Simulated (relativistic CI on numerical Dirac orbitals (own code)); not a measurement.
One change at a time: Fm⁴⁵⁺

Base calculation: Dirac-Coulomb-Breit CI, orbitals from a KLI potential per configuration, QED by a radiative potential, unscaled Slater integrals.

Configurations in the expansion (outside the closed core [Ar] 3d10): 4s²4p⁶4d¹⁰4f⁹, 4s²4p⁶4d⁹4f¹⁰, 4s²4p⁵4d¹⁰4f¹⁰, 4s²4p⁶4d¹⁰4f⁷5s², 4s4p⁶4d¹⁰4f¹⁰, 4p⁶4d¹⁰4f¹¹, 4p⁶4d¹⁰4f¹⁰5s, 4p⁶4d¹⁰4f⁹5s². Levels of other configurations are missing.

Variants: (1) valence Slater integrals scaled by 0.9; (2) only the first configuration; (3) one mean potential for all configurations. Shifts of the energy above 4s²4p⁶4d¹⁰4f⁹ ⁴I°15/2, in cm⁻¹, for the lowest level and the first level of each name with at least 55 % of one term (blank where a level changes its place among those of its configuration and J or its character, or is not in the variant):

| Level | Base | Δ(1) | Δ(2) | Δ(3) |
| --- | --- | --- | --- | --- |
| 4s²4p⁶4d¹⁰4f⁹ ⁴I°15/2 | 0 | 0 | 0 | 0 |
| 4s²4p⁶4d¹⁰4f⁹ ⁶H°13/2 | 143842 | +2649 | -144 | +109 |
| 4s²4p⁶4d¹⁰4f⁹ ⁴M°21/2 | 192751 | -3953 | -162 | +63 |
| 4s²4p⁶4d¹⁰4f⁹ ⁴M°19/2 | 350661 | -2799 | -227 | +155 |
| 4s²4p⁶4d¹⁰4f⁹ ⁴P°1/2 | 364992 | -4925 | +834 | +120 |

At this charge energies of transitions that change n are usually good to better than 1 %, and those within a shell (Δn = 0) to a few per cent.

Ionisation energy from the two ground configurations alone: base 2293.93 eV. The NIST ASD value (theoretical) is 2210 eV. The gap of more than 2 % comes from missing correlation, or from a tabulated value that is itself an estimate.

LS names give the leading component of a level, which can be under half, so a name can repeat, a term be missing and a line seem to break the LS rules.

Timing: 4 timed runs behind this took 0.28 to 1.5 s of wall time each, on one thread (processor not recorded).
